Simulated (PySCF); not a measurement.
C4H10Si2, SMILES C=C[SiH2]/C=C/[SiH3]. Heavy atoms are numbered as in [CH2:1]=[CH:2][SiH2:3]/[CH:4]=[CH:5]/[SiH3:6]. Hydrogens are named by the atom that carries them.

The structure is a stationary point at B3LYP-D3(BJ)/def2-SVP. The structure was generated by enumeration; whether it is a known compound was not checked. The values are those of a single conformer.

Method: PBE/def2-TZVP run with PySCF.

Atomic charges (e), one atom of each kind:

```csv
atom,meta-Löwdin,IAO
C1 (CH2),[?],-0.28
C2 (CH),-0.34,-0.42
Si3 (SiH2),[?],0.73
C4 (CH),[?],-0.40
C5 (CH),-0.31,-0.39
Si6 (SiH3),0.42,0.56
H on C1,0.12,0.15
H on C2,0.13,0.15
H on Si3,-0.09,-0.12
H on C4,[?],0.15
H on C5,[?],0.15
H on Si6,[?],-0.11
```

Task: Complete the blanks. (An estimate is asked for; the answer gives what the named calculation found.)

Result: 
- C1 (CH2), meta-Löwdin: -0.22
- Si3 (SiH2), meta-Löwdin: 0.58
- C4 (CH), meta-Löwdin: -0.32
- H on C4, meta-Löwdin: 0.12
- H on C5, meta-Löwdin: 0.12
- H on Si6, meta-Löwdin: -0.08

Computed Mayer and Wiberg (Löwdin basis) orders of the bonds:
```csv
bond,Mayer,Wiberg
C1–C2,1.93,2.22
C2–Si3,1.00,1.13
Si3–C4,0.99,1.11
C4–C5,1.87,2.10
C5–Si6,1.00,1.18
```
